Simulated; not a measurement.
Reaction (formal exchange of groups at the Se–C bond): `[SeH][CH]1[CH2][GeH2]1` + `N=C[SiH3]` → `N=C[SiH2][SeH]` + `[CH2]1[CH2][GeH2]1`

Calculated with an electronic-structure code (gas phase, PBE0-D4/def2-TZVP geometries, no zero-point term in ΔE). CCSD(T)/CBS adds triple-zeta CCSD(T) − MP2 to the extrapolated MP2 energy (def2 sets, frozen cores). DFT in def2-TZVPP. B3LYP here is the variant with VWN-RPA as its local correlation; programs differ in this. For Ge, Se outer-core shells are correlated without core-valence functions, which leaves a few kJ/mol of doubt a bond. Scalar relativity is left out up to krypton. One conformer a species, not always the lowest.

| level | ΔE (kcal/mol) | difference from CCSD(T)/CBS |
| --- | --- | --- |
| PBE-D4 | -26.0 | -0.4 |
| r2SCAN-D4 | -27.0 | -1.4 |
| PBE0-D4 | -26.8 | -1.2 |
| ωB97X-V | -25.4 | 0.2 |
| PBE0 | -27.0 | -1.4 |
| B3LYP | -26.1 | -0.5 |
| HF/def2-TZVPP | -26.8 | -1.2 |
| MP2/def2-TZVPP | -24.6 | 1.0 |
| SCS-MP2/def2-TZVPP | -24.0 | 1.6 |
| CCSD(T)/def2-TZVPP | -24.5 | 1.1 |
| HF/def2-QZVPP | -26.7 | -1.1 |
| MP2/def2-QZVPP | -25.2 | 0.4 |
| SCS-MP2/def2-QZVPP | -24.5 | 1.1 |
| HF/CBS(def2) | -26.7 | -1.1 |
| MP2/CBS(def2) | -25.7 | -0.1 |
| CCSD/CBS(def2) | -26.0 | -0.4 |
| CCSD(T)/CBS | -25.6 | 0 |

Largest T1 diagnostic among the species: 0.012.

From PBE to PBE0 (25 % exact exchange), in def2-TZVPP and without D4, ΔE moves by −0.7 kcal/mol. In def2-TZVPP, CCSD(T) changes the Hartree–Fock value by +2.3 kcal/mol (the triples alone add +0.4 kcal/mol) and MP2 changes it by +2.2 kcal/mol.

CCSD(T)/CBS has its own doubt, a few kJ/mol and more with outer-core shells, so smaller differences from it don't rank the levels.

Wall-clock times of runs on species here (8 to 10 atoms): PBE-D4/def2-TZVPP single point (4 runs), 1.6 to 3 s each; r2SCAN-D4/def2-TZVPP single point (4 runs), 3.1 to 6.5 s each; PBE0-D4/def2-TZVP relaxation (4 runs), 20 to 38 s each; CCSD(T)/def2-TZVPP single point (4 runs), 20 s to 4.5 min each. They ran on 2 to 4 threads of Arm Neoverse V1 or Arm Neoverse V2. The hosts were shared, and the program was a development build.
